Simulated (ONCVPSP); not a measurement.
## Pseudopotential generation for Ac: ONCV, LDA (Perdew-Wang 92), scalar-relativistic.

Input for ONCVPSP 4.0.1:

```
# ATOM AND REFERENCE CONFIGURATION
# atsym  z   nc   nv     iexc    psfile
  Ac 89.00   14    4  -001012      upf
#
#   n    l    f
    1    0    2.00
    2    0    2.00
    2    1    6.00
    3    0    2.00
    3    1    6.00
    3    2   10.00
    4    0    2.00
    4    1    6.00
    4    2   10.00
    4    3   14.00
    5    0    2.00
    5    1    6.00
    5    2   10.00
    6    0    2.00
    6    1    6.00
    6    2    1.00
    7    0    1.50
    7    1    0.50
#
# PSEUDOPOTENTIAL AND OPTIMIZATION
# lmax
    3
#
#   l,   rc,      ep,       ncon, nbas, qcut
    0    3.70    0.00    4    8    1.50
    1    3.20    0.00    3    7    5.20
    2    4.00    0.00    5    9    4.30
    3    3.35    0.09    4    8    3.30
#
# LOCAL POTENTIAL
# lloc, lpopt,  rc(5),   dvloc0
    4    4    2.25    0.00
#
# VANDERBILT-KLEINMAN-BYLANDER PROJECTORs
# l, nproj, debl
    0    2    1.40
    1    2    3.40
    2    2    2.60
    3    3    1.70
#
# MODEL CORE CHARGE
# icmod, fcfact, rcfact
    3    3.00    1.65
#
# LOG DERIVATIVE ANALYSIS
# epsh1, epsh2, depsh
   -2.00    5.00    0.02
#
# OUTPUT GRID
# rlmax, drl
    6.00    0.01
#
# TEST CONFIGURATIONS
# ncnf
    4
# nvcnf
#   n    l    f
    4
    6    1    6.00
    6    2    1.00
    7    0    2.00
    7    1    0.00
#
    4
    6    1    6.00
    6    2    1.00
    7    0    1.00
    7    1    0.00
#
    4
    6    1    6.00
    6    2    1.00
    7    0    0.00
    7    1    0.00
#
    4
    6    1    6.00
    6    2    2.00
    7    0    0.00
    7    1    0.00
#
```

Command:

```bash
oncvpsp.x < Ac.dat > Ac.out
```

Resulting log (shortened: citation, most of the input echo, consistency checks and plot data are left out):

```
ONCVPSP  (Optimized Norm-Conservinng Vanderbilt PSeudopotential)
scalar-relativistic version 4.0.1

#   n    l    f        energy (Ha)
    1    0    2.00    -3.9338203E+03
    2    0    2.00    -7.2627816E+02
    2    1    6.00    -6.0984593E+02
    3    0    2.00    -1.8111578E+02
    3    1    6.00    -1.4852936E+02
    3    2   10.00    -1.1884081E+02
    4    0    2.00    -4.4988628E+01
    4    1    6.00    -3.4333543E+01
    4    2   10.00    -2.3140068E+01
    4    3   14.00    -1.1088638E+01
    5    0    2.00    -9.6854056E+00
    5    1    6.00    -6.4600253E+00
    5    2   10.00    -2.9715397E+00
    6    0    2.00    -1.5250959E+00
    6    1    6.00    -7.6820162E-01
    6    2    1.00    -1.0550997E-01
    7    0    1.50    -1.6506838E-01
    7    1    0.50    -5.7831752E-02

Reference configufation results
  iterations    25
  all-electron total energy (Ha)   -2.56907587D+04

Begin loop to  construct optimized pseudo wave functions
and semi-local pseudopoentials for all angular momenta

   Wellstate for l =  0  n =  9
     eigenvalue =   1.2349
     asymptotic potential =   1.7349
     half-point radius =  6.0763

Calculating optimized projector #   1

 for l=   0

    Fraction of norm inside rc  0.379713
    Optimizing pswf for qcut=   1.50 a_B^-1,  ecut=   1.13 Ha
    Residual kinetic energy error=  3.73D-03 Ha

    Energy error per electron        Cutoff
         Ha          eV             Ha
         0.01000     0.27211        0.76
         0.00100     0.02721        2.50
         0.00010     0.00272       10.47
         0.00001     0.00027       12.93

Calculating optimized projector #   2

 for l=   0

    Fraction of norm inside rc  0.216936
    Optimizing pswf for qcut=   1.50 a_B^-1,  ecut=   1.13 Ha
    Residual kinetic energy error=  2.44D-01 Ha

    Energy error per electron        Cutoff
         Ha          eV             Ha
         0.01000     0.27211        4.27
         0.00100     0.02721       13.35
         0.00010     0.00272       16.17
         0.00001     0.00027       18.24

Calculating optimized projector #   1

 for l=   1

    Fraction of norm inside rc  0.951669
    Optimizing pswf for qcut=   5.20 a_B^-1,  ecut=  13.54 Ha
    Residual kinetic energy error=  7.44D-09 Ha

    Energy error per electron        Cutoff
         Ha          eV             Ha
         0.01000     0.27211        2.90
         0.00100     0.02721        4.45
         0.00010     0.00272        8.28
         0.00001     0.00027       10.09

Calculating optimized projector #   2

 for l=   1

    Fraction of norm inside rc  0.053774
    Optimizing pswf for qcut=   5.20 a_B^-1,  ecut=  13.54 Ha
    Residual kinetic energy error=  2.18D-09 Ha

    Energy error per electron        Cutoff
         Ha          eV             Ha
         0.01000     0.27211        2.10
         0.00100     0.02721        3.23
         0.00010     0.00272        6.74
         0.00001     0.00027        9.08

   Wellstate for l =  2  n = 10
     eigenvalue =   2.4945
     asymptotic potential =   2.9945
     half-point radius =  6.7005

Calculating optimized projector #   1

 for l=   2

    Fraction of norm inside rc  0.708449
    Optimizing pswf for qcut=   4.30 a_B^-1,  ecut=   9.23 Ha
    Residual kinetic energy error=  8.60D-09 Ha

    Energy error per electron        Cutoff
         Ha          eV             Ha
         0.01000     0.27211        2.70
         0.00100     0.02721        3.87
         0.00010     0.00272        4.87
         0.00001     0.00027        5.70

Calculating optimized projector #   2

 for l=   2

    Fraction of norm inside rc  0.208546
    Optimizing pswf for qcut=   4.30 a_B^-1,  ecut=   9.23 Ha
    Residual kinetic energy error=  5.42D-06 Ha

    Energy error per electron        Cutoff
         Ha          eV             Ha
         0.01000     0.27211        4.61
         0.00100     0.02721        6.32
         0.00010     0.00272        7.55
         0.00001     0.00027        9.34

WARNING wellstate: localized bound state found for n= 5 l= 3
WARNING this state with energy -0.02709622
WARNING will be used for the first projector

   Wellstate for l =  3  n =  8
     eigenvalue =   1.6729
     asymptotic potential =   2.1729
     half-point radius =  6.1460

   Wellstate for l =  3  n =  9
     eigenvalue =   3.3729
     asymptotic potential =   3.8729
     half-point radius =  5.3492

Calculating optimized projector #   1

 for l=   3

    Fraction of norm inside rc  0.870488
    Optimizing pswf for qcut=   3.29 a_B^-1,  ecut=   5.43 Ha
    Residual kinetic energy error=  3.85D-02 Ha

    Energy error per electron        Cutoff
         Ha          eV             Ha
         0.01000     0.27211       12.63
         0.00100     0.02721       22.99
         0.00010     0.00272       29.49
         0.00001     0.00027       57.38

Calculating optimized projector #   2

 for l=   3

    Fraction of norm inside rc  0.237637
    Optimizing pswf for qcut=   3.29 a_B^-1,  ecut=   5.43 Ha
    Residual kinetic energy error=  4.40D-01 Ha

    Energy error per electron        Cutoff
         Ha          eV             Ha
         0.01000     0.27211       26.39
         0.00100     0.02721       31.11
         0.00010     0.00272       39.22
         0.00001     0.00027       58.14

Calculating optimized projector #   3

 for l=   3

    Fraction of norm inside rc  0.251687
    Optimizing pswf for qcut=   3.29 a_B^-1,  ecut=   5.43 Ha
    Residual kinetic energy error=  1.65D+00 Ha

    Energy error per electron        Cutoff
         Ha          eV             Ha
         0.01000     0.27211       15.79
         0.00100     0.02721       30.28
         0.00010     0.00272       35.76
         0.00001     0.00027       38.40

Construct Vanderbilt / Kleinmman-Bylander projectors

B matrix Hermiticity error, ll=   0
   1   2   -5.9056E-05

  Orthonormal projector coefficients  3.6513E+00  6.3746E-01

B matrix Hermiticity error, ll=   1
   1   2    3.2466E-05

  Orthonormal projector coefficients  1.5850E+00  2.9569E-01

B matrix Hermiticity error, ll=   2
   1   2   -9.0980E-05

  Orthonormal projector coefficients  1.3277E+00  2.9037E-01

B matrix Hermiticity error, ll=   3
   1   2    1.2747E-04
   1   3   -2.7311E-04
   2   3    1.1235E-04

  Orthonormal projector coefficients -4.5893E+00 -2.6366E+00 -9.9355E-01

Model core correction analysis
  based on d2Exc/dn_idn_j

d2excae - all-electron derivatives

   -1.878285D-02   -9.739312D-03   -4.106839D-03   -1.307916D-03
   -9.739092D-03   -1.554881D-02   -1.507105D-02   -9.042122D-03
   -4.106367D-03   -1.506804D-02   -1.979960D-02   -1.493565D-02
   -1.307861D-03   -9.033166D-03   -1.492383D-02   -2.299739D-02

d2excps - pseudofunction derivatives with no core correction

   -2.823776D-02   -1.207513D-02   -5.234259D-03   -1.929077D-03
   -1.207526D-02   -1.649834D-02   -1.586814D-02   -9.182925D-03
   -5.233926D-03   -1.586517D-02   -2.012704D-02   -1.497960D-02
   -1.929135D-03   -9.173990D-03   -1.496781D-02   -2.305197D-02

rms 2nd derivative error    2.573294E-03

rmatch, rhocmatch    1.6045    1.4991

Teter function model core charge with specified parameters

d2excps - pseudofunction derivatives with core correction

   -1.839652D-02   -9.043493D-03   -4.281700D-03   -1.384896D-03
   -9.043266D-03   -1.463916D-02   -1.501305D-02   -9.015932D-03
   -4.281250D-03   -1.500997D-02   -1.962383D-02   -1.488893D-02
   -1.384836D-03   -9.006954D-03   -1.487710D-02   -2.299817D-02

rms 2nd derivative error    3.589430E-04

Pseudoatom total energy  -18.560738

Diagnostic tests using Vanderbilt-Kleinman-Bylander pseudopotentials
  1 or more projectors used as specified by nproj input data

   l    rcore       rmatch      e in        delta e   norm test  slope test

   0   3.7072921   3.8198536  -0.1650684  -0.0000002   0.9999916   1.0000024
   0   3.7072921   3.8198536   1.2349316   0.0000094   1.0001094   1.0001094

   1   3.2114804   3.3089879  -0.7682016  -0.0000004   1.0000765   1.0000751
   1   3.2114804   3.3089879  -0.0578318   0.0000007   1.0000199   1.0000115

   2   4.0071035   4.1287678  -0.1055100  -0.0000001   1.0000109   1.0000131
   2   4.0071035   4.1287678   2.4944900   0.0000271   1.0000856   1.0000856

   3   3.3689077   3.4711951  -0.0270962  -0.0000001   0.9999419   0.9999395
   3   3.3689077   3.4711951   1.6729038   0.0000004   1.0001807   1.0001807
   3   3.3689077   3.4711951   3.3729038   0.0000285   1.0001058   1.0001058

 Testing for bound ghosts
   n   l    E NL Schr. Eq   E Basis Diag.   E Cutoff

   1   0       -0.165069       -0.164649     18.97

   2   1       -0.768202       -0.768201     21.79
   3   1       -0.057831       -0.042286     21.79

   3   2       -0.105510       -0.105379     27.61

   4   3       -0.027096       -0.026745     43.52

 Testing for highly-localized positive-energy ghosts
       l    <radius>/rc     E Basis Diag.   E Cutoff

       0        0.940971        0.061337     18.97  WARNING - GHOST(+)

Test configuration 0

   n   l     f        eae           eps        diff
   1   0  2.0000-3933.82028777
   2   0  2.0000 -726.27816299
   2   1  6.0000 -609.84593006
   3   0  2.0000 -181.11578127
   3   1  6.0000 -148.52935951
   3   2 10.0000 -118.84081277
   4   0  2.0000  -44.98862788
   4   1  6.0000  -34.33354276
   4   2 10.0000  -23.14006799
   4   3 14.0000  -11.08863813
   5   0  2.0000   -9.68540563
   5   1  6.0000   -6.46002525
   5   2 10.0000   -2.97153974
   6   0  2.0000   -1.52509591
   6   1  6.0000   -0.76820162   -0.76820204   -4.22D-07
   6   2  1.0000   -0.10550997   -0.10551004   -6.80D-08
   7   0  1.5000   -0.16506838   -0.16506858   -2.01D-07
   7   1  0.5000   -0.05783175   -0.05783108    6.76D-07

    Total energies and differences
      AE_ref= -2.56907587D+04  AE_tst= -2.56907587D+04  dif=  0.00D+00
      PS_ref= -1.85607381D+01  PS_tst= -1.85607381D+01  dif=  3.55D-15
      PSP excitation error= -3.55D-15

Test configuration 1

   n   l     f        eae           eps        diff
   1   0  2.0000-3933.79509404
   2   0  2.0000 -726.25305520
   2   1  6.0000 -609.82083695
   3   0  2.0000 -181.09062172
   3   1  6.0000 -148.50420240
   3   2 10.0000 -118.81566312
   4   0  2.0000  -44.96345944
   4   1  6.0000  -34.30837850
   4   2 10.0000  -23.11490863
   4   3 14.0000  -11.06347787
   5   0  2.0000   -9.66032507
   5   1  6.0000   -6.43498270
   5   2 10.0000   -2.94657981
   6   0  2.0000   -1.50046330
   6   1  6.0000   -0.74421212   -0.74535762   -1.15D-03
   6   2  1.0000   -0.08721579   -0.08732703   -1.11D-04
   7   0  2.0000   -0.15014197   -0.15011347    2.85D-05

    Total energies and differences
      AE_ref= -2.56907587D+04  AE_tst= -2.56908115D+04  dif= -5.28D-02
      PS_ref= -1.85607381D+01  PS_tst= -1.86135067D+01  dif= -5.28D-02
      PSP excitation error= -2.25D-05

Test configuration 2

   n   l     f        eae           eps        diff
   1   0  2.0000-3934.01256516
   2   0  2.0000 -726.46999675
   2   1  6.0000 -610.03777545
   3   0  2.0000 -181.30758877
   3   1  6.0000 -148.72116692
   3   2 10.0000 -119.03259605
   4   0  2.0000  -45.18039089
   4   1  6.0000  -34.52529446
   4   2 10.0000  -23.33180333
   4   3 14.0000  -11.28036998
   5   0  2.0000   -9.87690752
   5   1  6.0000   -6.65144054
   5   2 10.0000   -3.16274739
   6   0  2.0000   -1.71533214
   6   1  6.0000   -0.95741846   -0.95654234    8.76D-04
   6   2  1.0000   -0.28070114   -0.28044233    2.59D-04
   7   0  1.0000   -0.32789925   -0.32786003    3.92D-05

    Total energies and differences
      AE_ref= -2.56907587D+04  AE_tst= -2.56905744D+04  dif=  1.84D-01
      PS_ref= -1.85607381D+01  PS_tst= -1.83763365D+01  dif=  1.84D-01
      PSP excitation error= -3.34D-05

Test configuration 3

psatom: WARNING lschvkbb convergence error n,l,iter=   1   0  42
ea(ii),et,emin,emax -4.319191E-01 -4.408640E-01 -4.408640E-01 -4.408640E-01
run_config: WARNING for fully non-local PS atom, stg. 1
 WARNING no output for configuration 4

Test configuration 4

   n   l     f        eae           eps        diff
   1   0  2.0000-3933.97003870
   2   0  2.0000 -726.42553405
   2   1  6.0000 -609.99335290
   3   0  2.0000 -181.26345537
   3   1  6.0000 -148.67704389
   3   2 10.0000 -118.98829856
   4   0  2.0000  -45.13653379
   4   1  6.0000  -34.48145130
   4   2 10.0000  -23.28792705
   4   3 14.0000  -11.23651095
   5   0  2.0000   -9.83317013
   5   1  6.0000   -6.60773687
   5   2 10.0000   -3.11893809
   6   0  2.0000   -1.67261519
   6   1  6.0000   -0.91847284   -0.91531432    3.16D-03
   6   2  2.0000   -0.25463185   -0.25413141    5.00D-04

    Total energies and differences
      AE_ref= -2.56907587D+04  AE_tst= -2.56905240D+04  dif=  2.35D-01
      PS_ref= -1.85607381D+01  PS_tst= -1.83251993D+01  dif=  2.36D-01
      PSP excitation error= -8.37D-04
```

The run took about 7.7 s on one core of a shared server CPU.
